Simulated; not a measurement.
Reaction (cleavage of the Si–Si bond): `F[SiH]([SiH3])[CH2][AlH2]` + `[OH][Mg][OH]` → `[OH][Mg][O][SiH3]` + `F[SiH2][CH2][AlH2]`

Program: an electronic-structure code. Geometries: PBE0-D4/def2-TZVP. ΔE: electronic, gas phase. CCSD(T)/CBS is the MP2 limit (def2-TZVPP, def2-QZVPP) plus CCSD(T) − MP2 in def2-TZVPP, frozen cores. For Mg outer-core shells are correlated without core-valence functions, which leaves a few kJ/mol of doubt a bond. One conformer a species, not always the lowest.

```
                    species  CCSD(T)/CBS(def2) energy (Eh)
`F[SiH]([SiH3])[CH2][AlH2]`                     -962.88751
             `[OH][Mg][OH]`                     -351.53876
        `[OH][Mg][O][SiH3]`                     -641.86598
       `F[SiH2][CH2][AlH2]`                     -672.60811
```

(1) Work out ΔE.

Largest T1 diagnostic among the species: 0.012.

## Answers

(1) ΔE = (-641.86598) + (-672.60811) − (-962.88751) − (-351.53876) = -0.04782 Eh = -30.0 kcal/mol.

From PBE to PBE0 (25 % exact exchange), in def2-TZVPP and without D4, ΔE moves by −2.8 kcal/mol. The D4 term adds +2.7 kcal/mol with B3LYP and +1.5 kcal/mol with PBE0; it sums over pairs of atoms, weighted by their polarisabilities, and B3LYP, whose exchange is more repulsive, gets the larger term. In def2-TZVPP, CCSD(T) changes the Hartree–Fock value by +11.3 kcal/mol (the triples alone add +1.6 kcal/mol) and MP2 changes it by +9.7 kcal/mol.

B3LYP here is the variant with VWN-RPA as its local correlation; programs differ in this.

Wall-clock times of runs on species here (5 to 13 atoms): PBE0-D4/def2-TZVPP single point (4 runs), 0.6 to 6 s each on 2 to 4 threads; PBE0-D4/def2-TZVP relaxation (4 runs), 13 to 50 s each on 2 to 4 threads; PBE0-D4/def2-TZVP vibrational analysis (3 runs), 14 s to 2.9 min each on 2 to 4 threads; CCSD(T)/def2-QZVPP single point, 85 s on 4 threads. The processor was Arm Neoverse V1. The hosts were shared with other jobs. The program was a development build.
